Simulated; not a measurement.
One group Y is varied and pulled off as a radical: drum (HSn)5(YSn)O6(HCO2)6. Isolated molecules, 0 K electronic values unless said otherwise. Each species was relaxed from one start; no search for lower structures was made at this level. In the def2 sets, heavy atoms carry core potentials. Strings in code marks are SMILES.

Calculation: the program with PBE0-D3(BJ)/def2-SVP // PBE-D3(BJ)/def2-SVP.

```csv
species,HOMO–LUMO gap (eV),HOMO (eV),dipole moment (D)
"group removed as a radical (drum (HSn)5(Sn)O6(HCO2)6, radical)",–,–,0.30
Y = ethyl (drum (HSn)5(ethylSn)O6(HCO2)6),6.09,-7.81,1.27
Y = phenyl (drum (HSn)5(phenylSn)O6(HCO2)6),5.74,-7.47,1.32
"Y = 2,2,2-trifluoroethyl (drum (HSn)5(2,2,2-trifluoroethylSn)O6(HCO2)6)",6.42,-8.28,1.54
Y = cyclopentyl (drum (HSn)5(cyclopentylSn)O6(HCO2)6),5.96,-7.67,–
Y = but-3-enyl (drum (HSn)5(but-3-enylSn)O6(HCO2)6),5.69,-7.44,–
Y = methyl,6.36,-8.08,1.04
```
